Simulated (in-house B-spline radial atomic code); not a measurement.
Inner levels of hassium as electrons are removed. A shift is the extra binding of the orbital against the neutral atom ([Rn] 5f14 6d6 7s2). The density at the nucleus is averaged over the nuclear charge. Computed with a B-spline radial code for spherical atoms: Dirac-Hartree-Fock, average of the configuration, finite nuclei.

For ions that NIST doesn't list, the configuration is carried over from the isoelectronic series.

```
  ion       configuration  shift of 2p1/2 (eV)  shift of 3s1/2 (eV)  shift of 2s1/2 (eV)  radius of 2p1/2 (bohr)  radius of 3s1/2 (bohr)  radius of 2s1/2 (bohr)  Σ<r²> (bohr²)  change of density at nucleus (bohr⁻³)
Hs47+  [Kr] 4d10 4f14 5s1              1866.05               1807.4              1859.44                0.033907                 0.11355                0.043159          3.034                               -38113.6
Hs48+      [Kr] 4d10 4f14              1937.96               1873.1              1929.58                0.033905                 0.11354                0.043158         2.7981                                 -77961
Hs49+      [Kr] 4d10 4f13                    ?                    ?                    ?                       ?                       ?                       ?              ?                                      ?
Hs50+      [Kr] 4d10 4f12              2140.28              2076.23              2132.79                0.033907                 0.11349                 0.04316         2.5929                                 -73776
Hs51+      [Kr] 4d10 4f11              2243.62              2179.85              2236.59                0.033908                 0.11346                0.043161         2.4947                               -71590.3
Hs52+      [Kr] 4d10 4f10              2348.42              2284.83              2341.86                0.033909                 0.11342                0.043162         2.3991                               -69342.5
Hs53+       [Kr] 4d10 4f9              2454.68              2391.16               2448.6                 0.03391                 0.11339                0.043163         2.3062                               -67032.4
Hs54+       [Kr] 4d10 4f8              2562.39              2498.83              2556.79                0.033911                 0.11335                0.043164         2.2158                               -64660.3
Hs55+       [Kr] 4d10 4f7                    ?                    ?                    ?                       ?                       ?                       ?              ?                                      ?
Hs56+       [Kr] 4d10 4f6              2782.16              2718.19              2777.57                0.033913                 0.11327                0.043166         2.0421                               -59728.3
Hs57+       [Kr] 4d10 4f5              2894.22              2829.86              2890.14                0.033915                 0.11323                0.043168         1.9587                               -57168.7
Hs58+       [Kr] 4d10 4f4              3007.73              2942.86              3004.17                0.033916                 0.11319                0.043169         1.8774                               -54546.5
Hs59+       [Kr] 4d10 4f3              3122.69              3057.16              3119.65                0.033917                 0.11315                 0.04317         1.7982                               -51861.7
Hs60+       [Kr] 4d10 4f2              3239.09              3172.77              3236.59                0.033918                  0.1131                0.043171          1.721                                 -49114
Hs61+       [Kr] 4d10 4f1              3356.94              3289.69              3354.98                0.033919                 0.11305                0.043172         1.6458                               -46303.5
Hs62+           [Kr] 4d10                    ?                    ?                    ?                       ?                       ?                       ?              ?                                      ?
Hs63+            [Kr] 4d9              3602.83              3521.34               3600.6                0.033917                 0.11293                0.043169          1.489                               -39546.1
Hs64+            [Kr] 4d8              3730.63              3635.69              3727.54                0.033913                 0.11286                0.043164         1.4071                                 -35603
```

Problem. Fill in the row of Hs49+.

Solution. shift of 2p1/2 (eV): 2038.39; shift of 3s1/2 (eV): 1973.98; shift of 2s1/2 (eV): 2030.45; radius of 2p1/2 (bohr): 0.033906; radius of 3s1/2 (bohr): 0.11352; radius of 2s1/2 (bohr): 0.043159; Σ<r²> (bohr²): 2.694; change of density at nucleus (bohr⁻³): -75899.5.

Problem. Fill in the row of Hs55+.

Solution. shift of 2p1/2 (eV): 2671.55; shift of 3s1/2 (eV): 2607.85; shift of 2s1/2 (eV): 2666.45; radius of 2p1/2 (bohr): 0.033912; radius of 3s1/2 (bohr): 0.11331; radius of 2s1/2 (bohr): 0.043165; Σ<r²> (bohr²): 2.1278; change of density at nucleus (bohr⁻³): -62225.6.

Problem. Fill in the row of Hs62+.

Solution. shift of 2p1/2 (eV): 3476.23; shift of 3s1/2 (eV): 3407.89; shift of 2s1/2 (eV): 3474.83; radius of 2p1/2 (bohr): 0.03392; radius of 3s1/2 (bohr): 0.113; radius of 2s1/2 (bohr): 0.043173; Σ<r²> (bohr²): 1.5724; change of density at nucleus (bohr⁻³): -43430.4.

Time and hardware: 19 timed runs behind this needed 0.65 to 3.5 s of wall time each (median 0.89 s), on one thread (processor not recorded).
